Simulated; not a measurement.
Reactions of C₄H₇NO (`CCOCC#N`).

Gas-phase electronic energies from the program, PBE0-D4/def2-TZVP geometries. CCSD(T)/CBS is the MP2 limit (def2-TZVPP, def2-QZVPP) plus CCSD(T) − MP2 in def2-TZVPP, frozen cores. This one scheme is used for every species. DFT in def2-TZVPP. For Ga, Se outer-core shells are correlated without core-valence functions, which leaves a few kJ/mol of doubt a bond. Scalar relativity is left out up to krypton. One conformer a species, not always the lowest.

| reaction | CCSD(T)/CBS(def2) (kJ/mol) |
| --- | --- |
| `CCOCC#N` + `CC(C)C` → `CC(C)(C)C#N` + `CCOC` | -20 |
| `CCOCC#N` + dimethyl ether → `COCCC#N` + ethanol | -54 |
| `CCOCC#N` + `[NH2][Al]([F])[F]` → `C[NH][Al]([F])[F]` + `COCC#N` | ? |
| `CCOCC#N` + H₂ → acetonitrile + ethanol | -112 |
| `CCOCC#N` + `[F][GaH][SeH]` → `C[Se][GaH][F]` + `COCC#N` | 14 |

Q: Fill in the missing values. (Best estimate.)

A: Computed: `CCOCC#N` + `[NH2][Al]([F])[F]` → `C[NH][Al]([F])[F]` + `COCC#N`: +54.7 kJ/mol.

Largest T1 diagnostic: 0.012, for `CC#N`.

Wall times of runs on species here: PBE0-D4/def2-TZVP vibrational analysis (12 runs), 0.15 s to 5.7 min each. They ran on 2 to 4 threads of various AMD EPYC, Arm Neoverse and Intel Xeon processors (where recorded), plus one NVIDIA H100 GPU for one of the runs. Some shared hosts and GPUs; development build.
